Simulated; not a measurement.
Input (PBE/6-31G*):

Input:
```yaml
crystal:
  periodic: [false, false, false]
  atoms:
    - {symbol: N, position_ang: [0.31261500, 1.25451100, -0.39641500]}
    - {symbol: H, position_ang: [0.18725900, 0.25330700, -0.16296100]}
    - {symbol: H, position_ang: [-0.50712000, 1.58855500, -0.90975800]}
    - {symbol: H, position_ang: [1.14800800, 1.37990100, -0.97317100]}
    - {symbol: F, position_ang: [-0.35123800, -1.28732500, 0.42712000]}
    - {symbol: H, position_ang: [-0.26783100, -2.21185700, 0.50966500]}
    - {symbol: H, position_ang: [0.41252300, 1.79444500, 0.46704500]}
basis:
  gaussian:
    orbitals: 6-31G*
hamiltonian:
  xc: {name: PBE}
total_charge: 1
relax: {f_tol: 0.003, max_steps: 120}
```

Output:

```
Functional definition: PBE
integrals: 0.01 GiB planned
544 factors; their error is unknown
mean field: 0.07 GiB planned
mean field evaluation 1: about -4261.0283 eV, gradient 9.8e1 eV
mean field evaluation 2: about -4241.0211 eV, gradient 1.4e2 eV
mean field evaluation 4: about -4276.5932 eV, gradient 6.1e0 eV
mean field evaluation 8: about -4276.6324 eV, gradient 2.8e-2 eV
mean field -4276.63235198 eV, -157.1633401296 hartree, gradient 5.1e-5 eV, S^2 0.000000; 0 other end points of the search recorded, 0 dependent functions left out
the calculation of the forces begins
reference -4276.63236818 eV, -157.1633407249 hartree; 10, 10 occupied and 30, 30 virtual orbitals, 544 factors
relax step   1: F+E_penalty+E_count = -4276.63235198 eV  Δ(F+E_penalty+E_count) = +0.000e0 eV  max|allowed force component| = 9.501e-1 eV/Å  Δτ_max = 0.0000 Å  (22 SCF iters, accepted)
these checks for a lower state are left out or cut short: starts, cluster_reference, orbital_swaps, neighbouring_geometries, increment
integrals: 0.01 GiB planned
544 factors; their error is unknown
mean field: 0.07 GiB planned
mean field evaluation 16: about -4276.6975 eV, gradient 1.5e-1 eV
mean field -4276.67383437 eV, -157.1648645794 hartree, gradient 2.2e-5 eV, S^2 0.000000; 0 other end points of the search recorded, 0 dependent functions left out
the calculation of the forces begins
reference -4276.67385076 eV, -157.1648651816 hartree; 10, 10 occupied and 30, 30 virtual orbitals, 544 factors
relax step   2: F+E_penalty+E_count = -4276.67383437 eV  Δ(F+E_penalty+E_count) = -4.148e-2 eV  max|allowed force component| = 3.799e-1 eV/Å  Δτ_max = 0.0890 Å  (23 SCF iters, accepted)
these checks for a lower state are left out or cut short: starts, cluster_reference, orbital_swaps, neighbouring_geometries, increment
integrals: 0.01 GiB planned
544 factors; their error is unknown
mean field: 0.07 GiB planned
mean field -4276.62488723 eV, -157.1630658051 hartree, gradient 1.4e-5 eV, S^2 0.000000; 0 other end points of the search recorded, 0 dependent functions left out
the calculation of the forces begins
reference -4276.62490414 eV, -157.1630664265 hartree; 10, 10 occupied and 30, 30 virtual orbitals, 544 factors
relax step   3: F+E_penalty+E_count = -4276.62488723 eV  Δ(F+E_penalty+E_count) = +4.895e-2 eV  max|allowed force component| = 2.055e0 eV/Å  Δτ_max = 0.1842 Å  (29 SCF iters, rejected (line search))
these checks for a lower state are left out or cut short: starts, cluster_reference, orbital_swaps, neighbouring_geometries, increment
integrals: 0.01 GiB planned
544 factors; their error is unknown
mean field: 0.07 GiB planned
mean field evaluation 32: about -4276.6936 eV, gradient 1.5e-1 eV
mean field -4276.69368833 eV, -157.1655941989 hartree, gradient 2.0e-5 eV, S^2 0.000000; 0 other end points of the search recorded, 0 dependent functions left out
the calculation of the forces begins
reference -4276.69370443 eV, -157.1655947906 hartree; 10, 10 occupied and 30, 30 virtual orbitals, 544 factors
relax step   4: F+E_penalty+E_count = -4276.69368833 eV  Δ(F+E_penalty+E_count) = -1.985e-2 eV  max|allowed force component| = 1.801e-1 eV/Å  Δτ_max = 0.0921 Å  (24 SCF iters, accepted)
these checks for a lower state are left out or cut short: starts, cluster_reference, orbital_swaps, neighbouring_geometries, increment
integrals: 0.01 GiB planned
544 factors; their error is unknown
mean field: 0.07 GiB planned
mean field -4276.69649571 eV, -157.1656973682 hartree, gradient 1.7e-5 eV, S^2 0.000000; 0 other end points of the search recorded, 0 dependent functions left out
the calculation of the forces begins
reference -4276.69651186 eV, -157.1656979617 hartree; 10, 10 occupied and 30, 30 virtual orbitals, 544 factors
relax step   5: F+E_penalty+E_count = -4276.69649571 eV  Δ(F+E_penalty+E_count) = -2.807e-3 eV  max|allowed force component| = 2.944e-1 eV/Å  Δτ_max = 0.0973 Å  (24 SCF iters, accepted)
these checks for a lower state are left out or cut short: starts, cluster_reference, orbital_swaps, neighbouring_geometries, increment
integrals: 0.01 GiB planned
544 factors; their error is unknown
mean field: 0.07 GiB planned
mean field -4276.69869469 eV, -157.1657781795 hartree, gradient 1.5e-5 eV, S^2 0.000000; 0 other end points of the search recorded, 0 dependent functions left out
the calculation of the forces begins
reference -4276.69871077 eV, -157.1657787704 hartree; 10, 10 occupied and 30, 30 virtual orbitals, 544 factors
relax step   6: F+E_penalty+E_count = -4276.69869469 eV  Δ(F+E_penalty+E_count) = -2.199e-3 eV  max|allowed force component| = 1.805e-2 eV/Å  Δτ_max = 0.0191 Å  (25 SCF iters, accepted)
these checks for a lower state are left out or cut short: starts, cluster_reference, orbital_swaps, neighbouring_geometries, increment
integrals: 0.01 GiB planned
544 factors; their error is unknown
mean field: 0.07 GiB planned
mean field -4276.69872401 eV, -157.1657792567 hartree, gradient 1.2e-5 eV, S^2 0.000000; 0 other end points of the search recorded, 0 dependent functions left out
the calculation of the forces begins
reference -4276.69874008 eV, -157.1657798476 hartree; 10, 10 occupied and 30, 30 virtual orbitals, 544 factors
relax step   7: F+E_penalty+E_count = -4276.69872401 eV  Δ(F+E_penalty+E_count) = -2.931e-5 eV  max|allowed force component| = 3.815e-3 eV/Å  Δτ_max = 0.0026 Å  (19 SCF iters, accepted)
these checks for a lower state are left out or cut short: starts, cluster_reference, orbital_swaps, neighbouring_geometries, increment
integrals: 0.01 GiB planned
544 factors; their error is unknown
mean field: 0.07 GiB planned
mean field evaluation 64: about -4276.6987 eV, gradient 4.9e-6 eV
mean field -4276.69872705 eV, -157.1657793687 hartree, gradient 4.9e-6 eV, S^2 0.000000; 0 other end points of the search recorded, 0 dependent functions left out
the calculation of the forces begins
reference -4276.69874313 eV, -157.1657799596 hartree; 10, 10 occupied and 30, 30 virtual orbitals, 544 factors
relax step   8: F+E_penalty+E_count = -4276.69872705 eV  Δ(F+E_penalty+E_count) = -3.048e-6 eV  max|allowed force component| = 4.406e-4 eV/Å  Δτ_max = 0.0015 Å  (19 SCF iters, accepted)
integrals: 0.01 GiB planned
544 factors; their error is unknown
mean field: 0.07 GiB planned
mean field -4276.69872705 eV, -157.1657793687 hartree, gradient 7.2e-6 eV, S^2 0.000000; 1 other end points of the search recorded, 0 dependent functions left out
the calculation of the forces begins
reference -4276.69874313 eV, -157.1657799596 hartree; 10, 10 occupied and 30, 30 virtual orbitals, 544 factors
Total energy: -4276.69874313 eV, -157.1657799596 hartree
Atom 0 at     0.305281     1.210718    -0.384967 Å, force    -0.000429    -0.000441     0.000352 eV/Å
Atom 1 at     0.119266     0.202219    -0.109903 Å, force     0.000062     0.000062    -0.000051 eV/Å
Atom 2 at    -0.500521     1.575324    -0.920692 Å, force     0.000198     0.000141    -0.000145 eV/Å
Atom 3 at     1.157472     1.283021    -0.965005 Å, force    -0.000075     0.000051     0.000042 eV/Å
Atom 4 at    -0.480502    -1.212219     0.502230 Å, force     0.000018    -0.000102     0.000004 eV/Å
Atom 5 at    -0.093640    -2.070474     0.372170 Å, force     0.000035     0.000149    -0.000046 eV/Å
Atom 6 at     0.426860     1.782947     0.467693 Å, force     0.000191     0.000139    -0.000156 eV/Å
Dipole moment:     0.446037     0.595773    -0.387026 e Å
```

The dipole moment of an ion depends on the origin.

The geometry given is a B3LYP-D3(BJ)/def2-TZVP minimum.
